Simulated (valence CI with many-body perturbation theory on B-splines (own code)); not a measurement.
**Forbidden lines of Th⁸²⁺**

Computed by valence CI with perturbative core correlation (CI+MBPT): six valence electrons over a frozen Dirac-Fock core [He], radial functions for each j: 9 s, 9 p, 8 d, 6 f, 3 g, 1 h, with the one-electron correlation potential Σ1 (screened to all orders), the two-electron term Σ2, the three-electron term Σ3, Breit, model QED; selected single and double excitations, second order for the rest, scaled by the run's own slope (own B-spline code, finite nucleus).

No measured spectrum was set against this ion. As an estimate, large intervals hold to a few tenths of a per cent, small ones and those within an open d or f shell to about a per cent. Among the levels kept, up to 1900 cm⁻¹ of a level comes from second order outside the variational space, and about a tenth of that is noise between levels of different J, which matters for small intervals.

Lines 1 to 45 of 45 in falling wavelength, among levels below 138590 × 10³ cm⁻¹, chosen from the decays that carry over 1 % of a level's rate. Wavelengths and rates use the calculated energies. Electric multipoles are in the length gauge with retardation, E1 and E2 with the static RPA response of the core. M1 uses the relativistic operator with retardation. S is in atomic units (e²a₀⁴ for E2 and M2, e²a₀⁶ for E3), for M1 in squared Bohr magnetons. Weak lines are less certain than strong ones. Lines between different terms over intervals too small for the method are left out, as are lines whose strength nearly cancels. The highest levels of a list are the least certain.

Levels are named by their leading jj configuration (3d3/2^4 stands for four electrons in 3d with j = 3/2), which in mixed levels can hold well under half, so a name can repeat and another be missing. Letters in brackets count levels of one name in rising energy.

```
λ vac (Å)                               Upper                           Lower  Type   A (s⁻¹)  S (a.u.)
    150.3          (2s^2 2p1/2^2 2p3/2^2) J=0      (2s^2 2p1/2^2 2p3/2^2) J=2    E2  1.64e+02  1.13e-05
    3.585            (2s^2 2p1/2 2p3/2^3) J=1      (2s^2 2p1/2^2 2p3/2^2) J=0    M1  1.22e+11  6.23e-01
    3.522  (2s^2 2p1/2 2p3/2^2 3p1/2) J=1 [a]  (2s^2 2p1/2^2 2p3/2 3p1/2) J=2    M1  6.40e+10  3.11e-01
    3.521  (2s^2 2p1/2 2p3/2^2 3p1/2) J=1 [a]  (2s^2 2p1/2^2 2p3/2 3p1/2) J=1    M1  3.19e+11  1.55e+00
    3.514  (2s^2 2p1/2 2p3/2^2 3p1/2) J=2 [a]  (2s^2 2p1/2^2 2p3/2 3p1/2) J=2    M1  2.94e+11  2.36e+00
    3.502            (2s^2 2p1/2 2p3/2^3) J=1      (2s^2 2p1/2^2 2p3/2^2) J=2    M1  3.22e+11  1.54e+00
    3.484            (2s^2 2p1/2 2p3/2^3) J=2      (2s^2 2p1/2^2 2p3/2^2) J=2    M1  1.92e+11  1.50e+00
    3.484            (2s^2 2p1/2 2p3/2^3) J=2      (2s^2 2p1/2^2 2p3/2^2) J=2    E2  5.81e+09  1.33e-05
    3.456                  (2s^2 2p3/2^4) J=0        (2s^2 2p1/2 2p3/2^3) J=2    E2  1.75e+10  7.70e-06
    3.440  (2s^2 2p1/2 2p3/2^2 3p1/2) J=2 [b]  (2s^2 2p1/2^2 2p3/2 3p1/2) J=1    M1  9.50e+10  7.16e-01
    3.440                  (2s^2 2p3/2^4) J=0        (2s^2 2p1/2 2p3/2^3) J=1    M1  7.93e+11  1.20e+00
    3.428  (2s^2 2p1/2 2p3/2^2 3p1/2) J=1 [b]  (2s^2 2p1/2^2 2p3/2 3p1/2) J=2    M1  1.68e+11  7.51e-01
    3.363      (2s^2 2p1/2 2p3/2^2 3p1/2) J=0  (2s^2 2p1/2^2 2p3/2 3p1/2) J=1    M1  2.05e+11  2.89e-01
   0.9660      (2s^2 2p1/2^2 2p3/2 3p1/2) J=1      (2s^2 2p1/2^2 2p3/2^2) J=0    M1  1.43e+11  1.43e-02
   0.9660      (2s^2 2p1/2^2 2p3/2 3p1/2) J=2      (2s^2 2p1/2^2 2p3/2^2) J=0    E2  1.65e+12  6.20e-06
   0.9626  (2s^2 2p1/2 2p3/2^2 3p1/2) J=1 [a]        (2s^2 2p1/2 2p3/2^3) J=2    E2  8.61e+11  1.91e-06
   0.9626  (2s^2 2p1/2 2p3/2^2 3p1/2) J=1 [a]        (2s^2 2p1/2 2p3/2^3) J=2    M1  7.32e+10  7.26e-03
   0.9621  (2s^2 2p1/2 2p3/2^2 3p1/2) J=2 [a]        (2s^2 2p1/2 2p3/2^3) J=2    M1  2.44e+11  4.03e-02
   0.9621  (2s^2 2p1/2 2p3/2^2 3p1/2) J=2 [a]        (2s^2 2p1/2 2p3/2^3) J=2    E2  5.13e+10  1.89e-07
   0.9613  (2s^2 2p1/2 2p3/2^2 3p1/2) J=1 [a]        (2s^2 2p1/2 2p3/2^3) J=1    E2  8.61e+11  1.89e-06
   0.9613  (2s^2 2p1/2 2p3/2^2 3p1/2) J=1 [a]        (2s^2 2p1/2 2p3/2^3) J=1    M1  3.69e+11  3.64e-02
   0.9610      (2s^2 2p1/2 2p3/2^2 3p1/2) J=3        (2s^2 2p1/2 2p3/2^3) J=2    E2  5.10e+12  2.61e-05
   0.9610      (2s^2 2p1/2 2p3/2^2 3p1/2) J=3        (2s^2 2p1/2 2p3/2^3) J=2    M1  7.40e+10  1.70e-02
   0.9608  (2s^2 2p1/2 2p3/2^2 3p1/2) J=2 [a]        (2s^2 2p1/2 2p3/2^3) J=1    E2  3.93e+12  1.44e-05
   0.9598      (2s^2 2p1/2^2 2p3/2 3p1/2) J=1      (2s^2 2p1/2^2 2p3/2^2) J=2    E2  4.33e+12  9.45e-06
   0.9598      (2s^2 2p1/2^2 2p3/2 3p1/2) J=1      (2s^2 2p1/2^2 2p3/2^2) J=2    M1  3.66e+11  3.60e-02
   0.9598      (2s^2 2p1/2^2 2p3/2 3p1/2) J=2      (2s^2 2p1/2^2 2p3/2^2) J=2    E2  5.99e+12  2.18e-05
   0.9598      (2s^2 2p1/2^2 2p3/2 3p1/2) J=2      (2s^2 2p1/2^2 2p3/2^2) J=2    M1  2.20e+11  3.61e-02
   0.9597      (2s^2 2p1/2 2p3/2^2 3p1/2) J=3        (2s^2 2p1/2 2p3/2^3) J=1    E2  8.52e+11  4.33e-06
   0.9564  (2s^2 2p1/2 2p3/2^2 3p1/2) J=2 [b]        (2s^2 2p1/2 2p3/2^3) J=2    E2  2.93e+12  1.05e-05
   0.9564  (2s^2 2p1/2 2p3/2^2 3p1/2) J=2 [b]        (2s^2 2p1/2 2p3/2^3) J=2    M1  1.57e+11  2.55e-02
   0.9555  (2s^2 2p1/2 2p3/2^2 3p1/2) J=1 [b]        (2s^2 2p1/2 2p3/2^3) J=2    E2  2.22e+12  4.73e-06
   0.9555  (2s^2 2p1/2 2p3/2^2 3p1/2) J=1 [b]        (2s^2 2p1/2 2p3/2^3) J=2    M1  1.90e+11  1.84e-02
   0.9553      (2s 2p1/2^2 2p3/2^2 3p1/2) J=0        (2s 2p1/2^2 2p3/2^3) J=2    E2  4.42e+12  3.14e-06
   0.9551  (2s^2 2p1/2 2p3/2^2 3p1/2) J=2 [b]        (2s^2 2p1/2 2p3/2^3) J=1    E2  7.51e+11  2.67e-06
   0.9551  (2s^2 2p1/2 2p3/2^2 3p1/2) J=2 [b]        (2s^2 2p1/2 2p3/2^3) J=1    M1  1.05e+11  1.70e-02
   0.9542  (2s^2 2p1/2 2p3/2^2 3p1/2) J=1 [b]        (2s^2 2p1/2 2p3/2^3) J=1    E2  2.22e+12  4.71e-06
   0.9504      (2s^2 2p1/2 2p3/2^2 3p1/2) J=0        (2s^2 2p1/2 2p3/2^3) J=2    E2  4.43e+12  3.07e-06
   0.9491      (2s^2 2p1/2 2p3/2^2 3p1/2) J=0        (2s^2 2p1/2 2p3/2^3) J=1    M1  2.21e+11  6.99e-03
   0.8924      (2s^2 2p1/2^2 2p3/2 3p3/2) J=2      (2s^2 2p1/2^2 2p3/2^2) J=0    E2  1.77e+12  4.49e-06
   0.8897      (2s^2 2p1/2^2 2p3/2 3p3/2) J=3      (2s^2 2p1/2^2 2p3/2^2) J=2    E2  3.50e+12  1.22e-05
   0.8896      (2s^2 2p1/2^2 2p3/2 3p3/2) J=1      (2s^2 2p1/2^2 2p3/2^2) J=2    E2  3.52e+12  5.25e-06
   0.8849      (2s^2 2p1/2^2 2p3/2 3p3/2) J=0      (2s^2 2p1/2^2 2p3/2^2) J=2    E2  8.94e+12  4.33e-06
   0.8653      (2s^2 2p1/2^2 2p3/2 3d5/2) J=4      (2s^2 2p1/2^2 2p3/2^2) J=2    M2  3.54e+11  1.38e-06
   0.8653      (2s^2 2p1/2^2 2p3/2 3d5/2) J=4      (2s^2 2p1/2^2 2p3/2^2) J=2    E3  2.68e+10  2.79e-07
```

The calculation behind this took 4.5 min of wall time on one thread of Intel Xeon at 2.3 GHz. The host was shared with other jobs, which can slow a run.
